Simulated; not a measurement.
Values are calculated unless marked as measured or tabulated.
Species: Au II. Configuration: [Kr] 4d10 4f14 5s2 5p5.5 5d10 5f0.5 (fractional occupations, a model configuration). Level of theory: scalar-relativistic Kohn-Sham, exchange-only PBE, spin-polarised, spherical densities, finite nucleus; open shells are filled with parallel spins first (spin-orbit coupling, left out, can overturn this in heavy ions); Fermi nuclear charge, rms radius 5.4371 fm (a radial shooting solver on a logarithmic mesh with Libxc functionals).

Local quantities along the radius. ELF = 1/(1 + alpha^2) is the electron localisation function; alpha = (tau - tau_W)/tau_unif compares the Pauli kinetic energy density with that of the uniform gas (summed over spins); 4 pi r^2 rho is in e/bohr; -r V(r) is the screened charge that the Kohn-Sham potential of spin up presents (atomic units). tau is taken from the large components.

r (bohr),ELF,alpha,4 pi r^2 rho,-r V(r)
0.002127,0.999,0.03055,29.78,77.95
0.003,0.999,0.03876,45.45,77.50
0.004231,0.997,0.05410,65.50,76.88
0.005969,0.993,0.08558,87.22,76.01
0.008419,0.975,0.1588,104.4,74.85
0.01188,0.890,0.3517,109.4,73.28
0.01675,0.584,0.8437,101.8,71.22
0.02363,0.335,1.410,97.74,68.54
0.03333,0.495,1.010,117.8,65.17
0.04702,0.733,0.6042,146.0,60.98
0.06686,0.605,0.8073,135.9,55.70
0.09431,0.348,1.369,115.2,49.62
0.133,0.638,0.7539,135.4,42.83
0.1876,0.626,0.7723,113.8,35.46
0.2647,0.286,1.579,75.01,27.83
0.3734,0.684,0.6792,89.56,20.53
0.5267,0.587,0.8381,58.81,14.17
0.7429,0.316,1.472,26.58,9.389
1.048,0.622,0.7789,18.91,5.997
1.478,0.557,0.8922,9.976,3.709
2.085,0.279,1.608,3.306,2.490
2.941,0.069,3.674,0.6795,1.941
4.182,0.002,20.62,0.06992,1.715
5.899,0.001,31.12,0.02469,1.335
8.321,0.008,10.92,0.06323,1.753
11.74,0.009,10.48,0.04768,1.450
16.56,0.002,21.87,0.01121,1.406
23.35,0.000,144.0,0.0004701,1.210

On this mesh the ELF has minima near r = 0.024, 0.094, 0.26, 0.74 bohr, which separate the shells, and maxima near 0.047 (0.73), 0.16 (0.72), 0.45 (0.71), 1.2 (0.64).

Time and hardware: the calculation behind this took 0.67 s on one thread of Arm Neoverse N1. The host was shared with other jobs, which can slow a run.
